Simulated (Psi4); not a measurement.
Here is a job for Psi4.
```
memory 2 GB

molecule mol {
0 1
  O     0.004955   -0.086748    0.176717
  H    -0.135178    0.767042   -0.388877
  H     0.055933   -0.760272   -0.373657
}

set basis def2-sv(p)
set reference rks

optimize('pbe0')
print_variables()
```

Task: What does this run give for the total energy at the end of the optimisation, dipole moment, number of basis functions?

Result: 
```
Quantity                                            Result
-------------------------------------------  -------------
total energy at the end of the optimisation  -76.255892 Ha
dipole moment                                       2.18 D
number of basis functions                               18
```
